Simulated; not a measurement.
The structure below was handed to an optimiser as a first guess. Hf3O, start arrangement: linear chain, atoms in the order Hf-Hf-O-Hf.

```xyz
4

Hf     0.0000     0.0000    -4.3281
Hf     0.0000     0.0000    -1.4427
O      0.0000     0.0000     1.4427
Hf     0.0000     0.0000     4.3281
```
Charge 0, spin multiplicity 1.

Level of theory: PBE0-D3(BJ)/def2-TZVP with def2 ECPs, restricted.

After 12 energy evaluations the energy has fallen by 781.5 kJ/mol and the chain has contracted, still linear and in the order Hf-Hf-O-Hf. Hf2–Hf4 (5.77 → 3.86 Å) now falls within the distance limit for a bond, but O3 lies between the two atoms, so this is no direct bond. The end point (C∞v): first-order saddle, 57i cm⁻¹. The lowest imaginary mode moves mainly O3. The symmetry of the start probably held the run here.
Followed downhill from there, the structure relaxes by a further 277.5 kJ/mol and now the atoms rearrange to a network that is planar, 5 bonds (1 Hf with 2 neighbours, 2 Hf with 3 neighbours, 1 O with 2 neighbours). Newly counted as bonds: Hf1–Hf4 (6.32 → 2.76 Å). The end point (C2v): first-order saddle, 50i cm⁻¹. The lowest imaginary mode moves mainly O3.
Followed downhill from there, the structure relaxes by a further 3.76 kJ/mol and now the bonds are those of the previous point: three-dimensional, 5 bonds (1 Hf with 2 neighbours, 2 Hf with 3 neighbours, 1 O with 2 neighbours) (now against before: Hf1–Hf2 and Hf1–Hf4 2.78 against 2.76 Å, Hf2–Hf4 2.73 against 2.85 Å; Hf–Hf–Hf–O torsions 26/141° against 0/180°). The end point (Cs): minimum.

Final geometry:
```xyz
4

Hf     0.1248     1.1187    -1.7398
Hf    -0.1736    -1.3556    -0.5018
O      0.5198    -0.8589     1.2245
Hf    -0.1961     0.9165     1.0170
```

Spin–orbit coupling is left out, which matters for heavy atoms. The multiplicity was held at 1; other spin states were not compared, and one may lie lower. At the first point: This linear structure has bending modes that are not degenerate, as happens for one component of a Π or Δ state; one real determinant describes such a state only in part, and the triplet of the same configuration is expected lower. Bonds are judged by distance (1.2 times the sum of covalent radii, 1.32 for bridging hydrogen, 1.5 where pieces are held stiffly; atoms across a flat four-ring of two O, N, S or halogen bridges, and doubly bridged s-block atoms, are not joined).
